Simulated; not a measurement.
A set of 12 reactions (group exchange), with CCSD(T)/CBS values in kJ/mol:

```csv
reaction,ΔE
`[ZnH][SiH]1N[SiH2]1` + `CC(Cl)Cl` → `C[CH](Cl)[ZnH]` + `Cl[SiH]1N[SiH2]1`,-119.8
`OB(F)[NH][AlH2]` + `[SiH3][GeH3]` → `O[B](F)[GeH2][SiH3]` + `[NH2][AlH2]`,104.0
`FB(S)S` + `C[SiH2]C(F)(F)F` → `C[SiH2]B(F)S` + `FC(F)(F)S`,118.6
`[Cl][GaH][GeH3]` + `[SnH4]` → `[GeH3][SnH3]` + `[Cl][GaH2]`,-8.4
`BC[SiH2]O` + `F[SiH3]` → `O[SiH2][SiH2]F` + `BC`,35.4
`C#C[Si](F)(F)F` + `Cl[SiH2]Cl` → `F[Si](F)(F)[SiH](Cl)Cl` + `C#C`,61.0
`CC[SiH](Cl)Cl` + `[CH3][GeH3]` → `Cl[SiH](Cl)C[CH2][GeH3]` + CH₄,1.2
`O[Si](O)(Cl)Cl` + `[Cl][GeH3]` → `O[Si](O)(Cl)[GeH2][Cl]` + HCl,86.2
`[OH][SnH2][F]` + `C#C` → `C#[C][SnH2][F]` + H₂O,8.4
`C[CH]([SiH3])[AlH][AlH2]` + `CC1C[SiH2]1` → `CC1([SiH3])C[SiH2]1` + `C[CH2][AlH][AlH2]`,-2.6
`[MgH][O][SiH3]` + `C[CH2][GeH3]` → `C[CH]([SiH3])[GeH3]` + `[OH][MgH]`,122.4
`O[SiH2]C#C[SiH3]` + `C=CF` → `C=C(F)[SiH2]O` + `C#C[SiH3]`,43.4
```

Calculated with an electronic-structure code (gas phase, PBE0-D4/def2-TZVP geometries, no zero-point term in ΔE). CCSD(T)/CBS adds triple-zeta CCSD(T) − MP2 to the extrapolated MP2 energy (def2 sets, frozen cores). This one scheme is used for every species. DFT in def2-TZVPP. B3LYP here is the variant with VWN-RPA as its local correlation; programs differ in this. Elements past krypton have def2 core potentials. For Ga, Ge, Mg, Sn outer-core shells are correlated without core-valence functions, which leaves a few kJ/mol of doubt a bond. Scalar relativity is left out up to krypton. One conformer a species, not always the lowest.

**Question.** Give the mean, mean absolute and largest difference (level minus CCSD(T)/CBS, kJ/mol) for: PBE-D4, PBE0-D4, ωB97M-V, PBE, r2SCAN, PBE0, B3LYP, HF/def2-TZVPP, MP2/def2-TZVPP, CCSD/def2-TZVPP, CCSD(T)/def2-TZVPP, SCS-MP2/def2-QZVPP, HF/CBS(def2), CCSD/CBS(def2). (Best estimate.)

**Answer.** The calculation gave: 
```csv
level,mean,mean absolute,largest
PBE-D4,-3.8,8.4,-19.3
PBE0-D4,-1.7,4.9,-12.5
ωB97M-V,1.6,2.3,5.0
PBE,-1.6,7.8,14.5
r2SCAN,2.2,3.1,7.4
PBE0,0.4,4.4,-10.7
B3LYP,3.9,5.4,12.4
HF/def2-TZVPP,10.3,11.4,31.3
MP2/def2-TZVPP,2.1,4.7,9.3
CCSD/def2-TZVPP,2.4,3.2,7.3
CCSD(T)/def2-TZVPP,1.3,2.3,6.2
SCS-MP2/def2-QZVPP,3.1,4.4,8.8
HF/CBS(def2),10.7,11.8,33.6
CCSD/CBS(def2),1.1,1.6,3.9
```

The largest T1 diagnostic in the set is 0.015, for `[ZnH][SiH]1N[SiH2]1` (customary mark 0.02).

CCSD(T)/CBS is a level of theory with its own doubt, and the functionals carry their triple-zeta basis error, so these figures describe this set and don't rank the functionals.

Wall-clock times of runs on species here (2 to 15 atoms): PBE-D4/def2-TZVPP single point (47 runs), 0.25 to 11 s each on 2 to 4 threads, plus one NVIDIA H100 GPU for 4 of the runs; wB97M-V/def2-TZVPP single point (47 runs), 0.55 to 38 s each on 2 to 4 threads, plus one NVIDIA H100 GPU for 4 of the runs; MP2/def2-QZVPP single point (33 runs), 4.9 to 62 s each on 2 to 4 threads, plus one NVIDIA H100 GPU for 5 of the runs; PBE0-D4/def2-TZVP vibrational analysis (38 runs), 0.8 s to 4.2 min each on 2 to 4 threads, plus one NVIDIA H100 GPU for 2 of the runs. They ran on various AMD EPYC, Arm Neoverse and Intel Xeon processors (where recorded). Some hosts and some GPUs were shared with other jobs. The program was a development build.
